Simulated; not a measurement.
Reactions of C2H2STe (`SC#C[TeH]`).

Program: an electronic-structure code. Geometries: PBE0-D4/def2-TZVP. ΔE: electronic, gas phase. CCSD(T)/CBS adds triple-zeta CCSD(T) − MP2 to the extrapolated MP2 energy (def2 sets, frozen cores). This one scheme is used for every species, atoms too. Double bonds are as drawn, so ΔE can hold a change between cis and trans. DFT in def2-TZVPP. Open shells (•) are unrestricted, without spin–orbit coupling. Spin–orbit coupling would lower the free atoms: a little for C, S; strongly for Te. Elements past krypton have def2 core potentials. Bonds to Ge, Te are less sure, by a few kJ/mol each and by 10 to 20 or more in all where they break to atoms, as the def2 sets lack core-valence functions. Scalar relativity is left out up to krypton. One conformer a species, not always the lowest.

```tsv
reaction	ωB97X-V (eV)	CCSD/CBS(def2) (eV)	ωB97M-V (eV)	B2PLYP (eV)
`SC#C[TeH]` + `C/C=N/C` → `C/C=N\C[TeH]` + `C#CS`	0.32	0.26	0.29	0.36
`SC#C[TeH]` + `B1CS1` → `[TeH]B1CS1` + `C#CS`	-0.76	-0.82	-0.78	-0.76
`SC#C[TeH]` + propene → `C=CC[TeH]` + `C#CS`	0.22	0.16	0.20	0.24
`SC#C[TeH]` + H₂ → `C#C[TeH]` + H₂S	-0.56	-0.65	-0.57	-0.53
`SC#C[TeH]` → 2 C• + 2 H• + S• + Te•	21.20	20.62	21.19	20.97
`SC#C[TeH]` + `C=[CH][GeH3]` → `C=[C]([GeH3])[TeH]` + `C#CS`	0.12	0.06	0.10	0.14
`SC#C[TeH]` + `FC1CO1` → `FC1([TeH])CO1` + `C#CS`	0.32	0.32	0.30	0.38
`SC#C[TeH]` + H₂ → `C#CS` + H₂Te	-0.42	-0.43	-0.43	-0.38
`SC#C[TeH]` + `BO` → `BOC#CS` + H₂Te	0.90	1.02	0.94	0.99
`SC#C[TeH]` + NH₃ → `NC#C[TeH]` + H₂S	0.09	0.17	0.11	0.17
```

Q: Give the CCSD(T)/CBS values in the same order. (An estimate is asked.)

A: the program gave: 0.24, -0.82, 0.16, -0.58, 21.27, 0.05, 0.31, -0.36, 1.07, 0.21 eV.

Largest T1 diagnostic: 0.016, for `B1CS1`.

Wall times of runs on species here (2 to 12 atoms): PBE0-D4/def2-TZVPP single point (20 runs), 0.05 to 21 s each; B97M-V/def2-TZVPP single point (18 runs), 0.15 to 12 s each; PBE0-D4/def2-TZVP relaxation (20 runs), 0.15 s to 2.8 min each; CCSD(T)/def2-TZVPP single point (20 runs), 0.1 s to 15 min each. They ran on 2 to 4 threads of various AMD EPYC and Arm Neoverse processors (where recorded). Some hosts were shared, so the times are rough. The program was a development build.
